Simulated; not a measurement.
Computed with an electronic-structure code on PBE0-D4/def2-TZVP structures; ΔE is electronic, products minus reactants. CCSD(T)/CBS adds triple-zeta CCSD(T) − MP2 to the extrapolated MP2 energy (def2 sets, frozen cores). Each species was taken in one conformer, which may not be the lowest.

`CBSCN` + `O=C(O)O` → `CBOC(=O)O` + `NCS`  (ligand exchange at a B–S bond)

```json
{"species": "`CBSCN`", "MP2/def2-TZVPP energy (Eh)": "-558.00189"}
{"species": "`O=C(O)O`", "MP2/def2-TZVPP energy (Eh)": "-264.62908"}
{"species": "`CBOC(=O)O`", "MP2/def2-TZVPP energy (Eh)": "-329.25936"}
{"species": "`NCS`", "MP2/def2-TZVPP energy (Eh)": "-493.36968"}
```

**Question.** Work out ΔE.

**Answer.** ΔE = (-329.25936) + (-493.36968) − (-558.00189) − (-264.62908) = 0.00193 Eh = +5.1 kJ/mol. CCSD(T)/CBS gives -0.7 kJ/mol.

Largest T1 diagnostic among the species: 0.014.

In def2-TZVPP, CCSD(T) changes the Hartree–Fock value by +21.4 kJ/mol (the triples alone add +4.9 kJ/mol) and MP2 changes it by +27.1 kJ/mol. The D4 term adds +4.2 kJ/mol with B3LYP and +2.2 kJ/mol with PBE0; it sums over pairs of atoms, weighted by their polarisabilities, and B3LYP, whose exchange is more repulsive, gets the larger term. From PBE to PBE0 (25 % exact exchange), in def2-TZVPP and without D4, ΔE moves by −5.5 kJ/mol.

B3LYP here is the variant with VWN-RPA as its local correlation; programs differ in this.

Wall-clock times of runs on species here (6 to 13 atoms): PBE0-D4/def2-TZVPP single point (4 runs), 1.4 to 2.6 s each; CCSD(T)/def2-TZVPP single point (4 runs), 24 s to 3.3 min each. They ran on 2 to 4 threads of Arm Neoverse V1 or Arm Neoverse V2. The hosts were shared, so the times are rough. The program was a development build.
